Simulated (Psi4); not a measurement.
F$_{3}$OSi, charge -1, singlet, at a GFN2-xTB geometry (a state made from the parent by changing its charge) (a gas-phase anion, which may not be bound at this level); B3LYP/STO-3G (Psi4).

Here is a job for Psi4.
```
memory 2 GB

molecule mol {
-1 1
O     1.686044   -0.182333    0.208831
Si    0.188454   -0.020380    0.023342
F    -0.417338    1.456037   -0.311941
F    -0.812544   -0.408734    1.250692
F    -0.561975   -0.853527   -1.160688
}

set {
  basis sto-3g
  reference rks
  scf_type pk
  puream true
  d_convergence 1e-8
  dft_radial_points 99
  dft_spherical_points 590
}

energy('b3lyp')
print_variables()
```

The log (banner, timings and long lists left out):

```
   => Loading Basis Set <=

    Name: STO-3G
    Role: ORBITAL
    Keyword: BASIS

         ---------------------------------------------------------
                                   SCF
               by Justin Turney, Rob Parrish, Andy Simmonett
                          and Daniel G. A. Smith
                              RKS Reference
         ---------------------------------------------------------

  ==> Geometry <==

    Molecular point group: c1
    Full point group: C1

    Geometry (in Angstrom), charge = -1, multiplicity = 1:

       Center              X                  Y                   Z               Mass
    ------------   -----------------  -----------------  -----------------  -----------------
         O            1.703890695001    -0.184262976561     0.211041396037    15.994914619570
         SI           0.206300695001    -0.022309976561     0.025552396037    27.976926534650
         F           -0.399491304999     1.454107023439    -0.309730603963    18.998403162730
         F           -0.794697304999    -0.410663976561     1.252902396037    18.998403162730
         F           -0.544128304999    -0.855456976561    -1.158477603963    18.998403162730

  Running in c1 symmetry.

  Rotational constants: A =      0.14605  B =      0.13349  C =      0.13349 [cm^-1]
  Rotational constants: A =   4378.51384  B =   4002.04508  C =   4002.04391 [MHz]
  Nuclear repulsion =  255.961259032130982

  Charge       = -1
  Multiplicity = 1
  Electrons    = 50
  Nalpha       = 25
  Nbeta        = 25

  ==> Algorithm <==

  SCF Algorithm Type is PK.
  DIIS enabled.
  MOM disabled.
  Fractional occupation disabled.
  Guess Type is SAD.
  Energy threshold   = 1.00e-06
  Density threshold  = 1.00e-08
  Integral threshold = 1.00e-12

  ==> Primary Basis <==

  Basis Set: STO-3G
    Blend: STO-3G
    Number of shells: 17
    Number of basis functions: 29
    Number of Cartesian functions: 29
    Spherical Harmonics?: true
    Max angular momentum: 1

  ==> DFT Potential <==

   => LibXC <=

    Version 7.1.2
    S. Lehtola, C. Steigemann, M. J. T. Oliveira, and M. A. L. Marques,  SoftwareX 7, 1–5 (2018) (10.1016/j.softx.2017.11.002)

   => Composite Functional: B3LYP <=

    B3LYP Hyb-GGA Exchange-Correlation Functional

    P. J. Stephens, F. J. Devlin, C. F. Chabalowski, and M. J. Frisch,  J. Phys. Chem. 98, 11623 (1994) (10.1021/j100096a001)

    Deriv               =              1
    GGA                 =           TRUE
    Meta                =          FALSE

    Exchange Hybrid     =           TRUE
    MP2 Hybrid          =          FALSE

   => Exchange Functionals <=

    0.0800   Slater exchange
    0.7200         Becke 88

   => Exact (HF) Exchange <=

    0.2000               HF

   => Correlation Functionals <=

    0.1900   Vosko, Wilk & Nusair (VWN5_RPA)
    0.8100   Lee, Yang & Parr

   => LibXC Density Thresholds  <==

    XC_HYB_GGA_XC_B3LYP:  1.00E-15

   => Molecular Quadrature <=

    Radial Scheme          =       TREUTLER
    Pruning Scheme         =           NONE
    Nuclear Scheme         =       TREUTLER

    Blocking Scheme        =         OCTREE
    BS radius alpha        =              1
    Pruning alpha          =              1
    Radial Points          =             99
    Spherical Points       =            590
    Total Points           =         274291
    Total Blocks           =           2076
    Max Points             =            256
    Max Functions          =             26
    Weights Tolerance      =       1.00E-15

  ==> Integral Setup <==

  Using in-core PK algorithm.
   Calculation information:
      Number of atoms:                   5
      Number of AO shells:              17
      Number of primitives:             51
      Number of atomic orbitals:        29
      Number of basis functions:        29

      Integral cutoff                 1.00e-12
      Number of threads:                 1

  Performing in-core PK
  Using 189660 doubles for integral storage.
  We computed 10217 shell quartets total.
  Whereas there are 11781 unique shell quartets.

  ==> DiskJK: Disk-Based J/K Matrices <==

    J tasked:                  Yes
    K tasked:                  Yes
    wK tasked:                  No
    Schwarz Cutoff:          1E-12

  Minimum eigenvalue in the overlap matrix is 3.1265857491E-01.
  Reciprocal condition number of the overlap matrix is 1.7683120389E-01.
    Using symmetric orthogonalization.

  ==> Pre-Iterations <==

  SCF Guess: Superposition of Atomic Densities via on-the-fly atomic UHF (no occupation information).

   -------------------------
    Irrep   Nso     Nmo
   -------------------------
     A         29      29
   -------------------------
    Total      29      29
   -------------------------

  ==> Iterations <==

                        Total Energy        Delta E     RMS |[F,P]|

   @RKS iter SAD:  -654.15376527173555   -6.54154e+02   0.00000e+00
   @RKS iter   1:  -655.12454355775105   -9.70778e-01   1.75757e-02 DIIS/ADIIS
   @RKS iter   2:  -654.15924825647539    9.65295e-01   5.31477e-02 DIIS/ADIIS
   @RKS iter   3:  -655.32639225671323   -1.16714e+00   6.10780e-03 DIIS/ADIIS
   @RKS iter   4:  -655.34772190893057   -2.13297e-02   1.50282e-03 DIIS/ADIIS
   @RKS iter   5:  -655.34905246641802   -1.33056e-03   5.17090e-05 DIIS
   @RKS iter   6:  -655.34905409252417   -1.62611e-06   6.05319e-06 DIIS
   @RKS iter   7:  -655.34905411388786   -2.13637e-08   4.26567e-07 DIIS
   @RKS iter   8:  -655.34905411399347   -1.05615e-10   1.18934e-08 DIIS
   @RKS iter   9:  -655.34905411399359   -1.13687e-13   4.89574e-09 DIIS
  Energy and wave function converged.

  ==> Post-Iterations <==

   Electrons on quadrature grid:
      Ntotal   =   50.0000007403 ; deviation = 7.403e-07

    Orbital Energies [Eh]
    ---------------------

    Doubly Occupied:

[...]
      25A      0.218063

    Virtual:

[...]
      29A      0.838961

    Final Occupation by Irrep:
              A
    DOCC [    25 ]
    NA   [    25 ]
    NB   [    25 ]

  @RKS Final Energy:  -655.34905411399359

   => Energetics <=

    Nuclear Repulsion Energy =            255.9612590321309824
    One-Electron Energy =               -1444.5428882640305801
    Two-Electron Energy =                 583.4694043918252646
    DFT Exchange-Correlation Energy =     -50.2368292739192270
    Empirical Dispersion Energy =           0.0000000000000000
    VV10 Nonlocal Energy =                  0.0000000000000000
    Total Energy =                       -655.3490541139935885

Computation Completed

Properties will be evaluated at   0.000000,   0.000000,   0.000000 [a0]

Properties computed using the SCF density matrix

 Multipole Moments:

 ------------------------------------------------------------------------------------
     Multipole            Electronic (a.u.)      Nuclear  (a.u.)        Total (a.u.)
 ------------------------------------------------------------------------------------

 L = 1.  Multiply by 2.5417464519 to convert [e a0] to [Debye]
 Dipole X            :         -2.4835691            1.6525335           -0.8310356
 Dipole Y            :          0.2685797           -0.1787092            0.0898705
 Dipole Z            :         -0.3076077            0.2046808           -0.1029269
 Magnitude           :                                                    0.8421941

 ------------------------------------------------------------------------------------

  Variable Map:
  ----------------------------------------------------------------------------
[...]
  Array Variable Map:
  ----------------------------------------------------------------------------
[...]
[...]
```
